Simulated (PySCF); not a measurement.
Species: C5H8FNSi (charge +1 and doublet state).
Structure used (GFN2-xTB), in Å, numbered top down from 1:
```xyz
16
C5H8FNSi angstrom
C      2.6080   -0.3725    0.2991
C      1.2488    0.0364   -0.0426
C      0.0390   -0.5621    0.4597
F     -0.0353   -1.5693    1.2836
N     -1.0417    0.0304   -0.0204
Si    -2.8030   -0.3656    0.2977
C     -0.5809    1.0388   -0.8572
C      0.7930    1.0590   -0.8856
H      2.8722   -0.0053    1.2989
H      3.3314    0.0330   -0.4040
H      2.6902   -1.4596    0.3630
H     -3.3195    0.9587    0.6229
H     -2.7161   -1.3180    1.3930
H     -3.2169   -0.8958   -0.9970
H     -1.2817    1.6674   -1.3718
H      1.4050    1.7334   -1.4509
```

Identity: `CC1=C(F)N([SiH3])[CH][CH+]1` [radical] (charge +1).

Computed with UKS B3LYP, pcH-1 on C F H N Si, non-relativistic, mean-field spin-orbit, GIAO in PySCF. Geometry: GFN2-xTB; no solvent, vibrations or thermal averaging. The geometry wasn't refined by DFT: couplings that depend on bond lengths, twists or pyramidal angles can differ widely from those at the functional's own minimum, by a factor of two or more for some ions and for spin on atoms past the first row. No stability test was run, so a lower SCF solution isn't excluded.

(1) The isotropic 13C couplings are +44.7, +27.0, -26.2, +16.2, -11.5 MHz. Assign them to C1; C2; C3; C7; C8.

(2) Match the computed a_iso(1H) values +41.9, -36.4, +3.6, -0.2 MHz (means over equivalent nuclei) with the sites H9/H10/H11; H12/H13/H14; H15; H16.

Results:

(1) 
```tsv
site	a_iso (MHz)	ρ(0) (bohr⁻³)	position	distance from C7 (Å)	spin population	largest |T| (MHz)
C1	-11.5	-0.0102	2 bonds from C3	3.67	-0.01	3.6
C2	+16.2	+0.0145	1 bond from C3	2.24	+0.29	51.1
C3	+27.0	+0.0240	a main spin site	2.16	+0.36	73.4
C7	+44.7	+0.0398	largest spin population	0.00	+0.49	82.4
C8	-26.2	-0.0233	1 bond from C7	1.37	-0.13	13.2
```

(2) 
```tsv
site	a_iso (MHz)	ρ(0) (bohr⁻³)	position	distance from C7 (Å)	bound to	spin population there	largest |T| (MHz)
H9/H10/H11	+41.9	+0.0094	3 bonds from C3	4.19	C1	-0.01	4.8
H12/H13/H14	-0.2	0.0000	3 bonds from C7	3.43	Si6	0.00	2.6
H15	-36.4	-0.0081	1 bond from C7	1.07	C7	+0.49	22.1
H16	+3.6	+0.0008	2 bonds from C7, on C8 of spin population -0.13	2.19	C8	-0.13	3.7
```

ρ(0) is the spin density at the nucleus and T the dipolar tensor; a_iso includes a spin–orbit part; entries for several nuclei are means. Largest spin populations (Mulliken): C7 (+0.49), C3 (+0.36), C2 (+0.29) and C8 (-0.13). Three atoms exceed +0.15. Main spin sites, with 60 % or more of the largest population: C3, C7; positions count bonds from the nearest.

Class means assume fast exchange of nuclei equivalent by connectivity; if that motion is slow, each nucleus keeps its own coupling. The three 1H nuclei of mean +41.9 MHz run from 6.1 to 82.4 MHz in the frozen geometry.

The SMILES `CC1=C(F)N([SiH3])[CH][CH+]1` draws the unpaired electron on C7, whose computed spin population is only +0.49.

Timing: the PySCF run behind this (16 atoms in its input) needed 1.8 min on one thread of Arm Neoverse V1, with a peak memory of 0.97 GiB. The host was shared with other jobs.
